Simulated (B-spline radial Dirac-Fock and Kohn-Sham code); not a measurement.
**X-ray scattering factor of Ho**

System: the Ho atom in the configuration [Xe] 4f11 6s1 6p1 (not the ground configuration).

Model: configuration-average Dirac-Fock orbitals. Program: an atomic code on a B-spline grid. f₀ is the Fourier transform of the spherical electron density, S the Waller-Hartree incoherent function, and s = sin θ/λ.

```tsv
s (Å⁻¹)	f₀	S
0	67.000	0.000
0.05	65.479	1.937
0.1	62.609	4.608
0.15	59.514	7.256
0.2	56.178	9.888
0.25	52.703	12.359
0.3	49.283	14.658
0.35	46.061	16.814
0.4	43.101	18.823
0.45	40.410	20.676
0.5	37.963	22.376
0.6	33.676	25.418
0.7	30.031	28.133
0.8	26.923	30.621
0.9	24.302	32.921
1	22.130	35.062
1.1	20.356	37.068
1.2	18.915	38.949
1.4	16.748	42.317
1.6	15.123	45.127
1.8	13.715	47.419
2	12.384	49.296
2.5	9.371	52.828
3	7.174	55.404
3.5	5.849	57.397
4	5.083	58.978
5	4.137	61.294
6	3.324	62.846
```

f₀ starts at the number of electrons, 67, and has fallen to half at s ≈ 0.60 Å⁻¹. The sum of ⟨r²⟩ over the electrons is 97.78 bohr². It fixes the forward electron scattering factor, f_e(0) = (a₀/3)Σ⟨r²⟩ = 17.248 Å.

Values without a named source are computed, but for edge energies of neutral atoms, which are taken from tables.
